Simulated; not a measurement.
Values are calculated unless marked as measured or tabulated.
Isoelectronic series with 18 electrons, all held in the configuration [Ar], which need not be the ground one along the series. Code: a radial shooting solver on a logarithmic mesh with Libxc functionals. Model: scalar-relativistic Kohn-Sham, PBE, spin-polarised, spherical densities, point nucleus. Total energies (hartree) and mean radii <r> (bohr):

ion,E (hartree),3p,3s
Ar,-529.22987,1.664,1.406
V5+,-943.05094,0.9426,0.9056
Ni10+,-1483.25285,0.6735,0.6696
As15+,-2151.56895,0.5259,0.5313
Sr20+,-2950.44722,0.4316,0.4399
Tc25+,-3882.94442,0.3659,0.3746
Cd30+,-4952.75610,0.3172,0.3256
I35+,-6164.28727,0.2797,0.2873
Ce40+,-7522.7532,0.2499,0.2564
Eu45+,-9034.3144,0.2256,0.2310
Er50+,-10706.2551,0.2053,0.2095
Ta55+,-12547.2226,0.1881,0.1912
Pt60+,-14567.5510,0.1734,0.1753
Bi65+,-16779.7105,0.1606,0.1613
Ra70+,-19198.9447,0.1494,0.1488
Np75+,-21844.2045,0.1394,0.1375
Cf80+,-24739.5656,0.1305,0.1273
Lr85+,-27916.4854,0.1225,0.1179
Hs90+,-31417.6023,0.1153,0.1091
Og100+,-39667.1183,0.1027,0.09281

Timing: 20 timed runs behind this took 0.15 to 0.18 s of wall time each (median 0.16 s), on one thread (processor not recorded).
